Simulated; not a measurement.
## C2H6BrSi: structure from calculated spectroscopic constants

These gas-phase data were calculated for one isomer of C2H6BrSi at BLYP-D3(BJ)/def2-SVP (harmonic, unscaled wavenumbers; equilibrium rotational constants with average atomic masses):

- rotational constants: 5.388, 1.94, 1.532 GHz
- all wavenumbers above 1500 cm⁻¹: 3058, 3057, 3029, 3028, 2944, 2943
- dipole moment: 2.40 D (PBE0/def2-TZVPD)

Candidates:

(1) `CC[SiH]Br`, a doublet
(2) `C[Si](C)Br`, a doublet

Question: Assign the data to one candidate and say why.

Answer: Candidate (2). No mode falls between 2000 and 2380 cm⁻¹, where the Si–H stretch of (1) would stand.

The same quantities for all candidates:

|  | rotational constants (GHz) | wavenumbers above 1500 cm⁻¹ | dipole (D) | E above the lowest, BLYP-D3(BJ)/def2-SVP (kcal/mol) |
| --- | --- | --- | --- | --- |
| (1) | 6.619, 1.671, 1.423 | 3040, 3018, 3001, 2949, 2946, 2074 | 2.15 | 10.6 |
| (2) | 5.388, 1.94, 1.532 | 3058, 3057, 3029, 3028, 2944, 2943 | 2.40 | 0.0 |

Each candidate is one conformer. Open shells are spin-unrestricted. Programs: an electronic-structure code.

Time and hardware: 6 timed runs behind this (inputs of 10 atoms) took 11 to 92 s of wall time each (median 26 s), on 2 threads of Arm Neoverse V2. The hosts were shared, so the times are rough. The program was a development build.
